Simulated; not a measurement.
The numbers below are computed, except where a source is named.
Species: Pu LXXXIX. Configuration: [He] 2s2 2p2.

Code: a radial shooting solver on a logarithmic mesh with Libxc functionals. Model: scalar-relativistic Kohn-Sham, LB94 model potential, spin-polarised, spherical densities, finite nucleus; open shells are filled with parallel spins first (spin-orbit coupling, left out, can overturn this in heavy ions); Fermi nuclear charge, rms radius 5.8948 fm.

Energy parts (eV):
kinetic: 529110.97
electron-nucleus: -943157.13
Hartree: 13095.84
(The LB94 potential has no energy functional, so no total or exchange-correlation energy is given.)

Orbitals (lengths in bohr, moments of r in powers of bohr; <r^-3> diverges for s and p1/2):
orbital  occ.  eigenvalue (eV)  <r^-3>
1s up       1        -134075.0       -
1s down     1        -134091.5       -
2s up       1        -33397.60       -
2s down     1        -33306.60       -
2p up       2        -29469.98   56520
2p down     0        -29384.08   56620

The highest occupied level is 2p up at -29470 eV. Spin moment in Bohr magnetons: 2. The spin density at the nucleus is 85.4 e/bohr^3 (1s -535.0, 2s 620.4). Summed over all electrons, <r^2> = 0.01353 bohr^2, which gives a Langevin (diamagnetic) susceptibility term of -0.0107 x 10^-6 cm^3/mol. For comparison, the ionisation energy in NIST's Atomic Spectra Database is 32800 eV (theoretical). In exact Kohn-Sham theory the highest level is minus the ionisation energy; the functional's error, spin-orbit coupling or QED terms that a run lacks, the filling of open shells and the uncertainty of a tabulated value can all part the two. The electron density at the nucleus is 7.786e+06 e/bohr^3 (large components only).

The run behind this needed 0.15 s of wall time on one thread (processor not recorded).
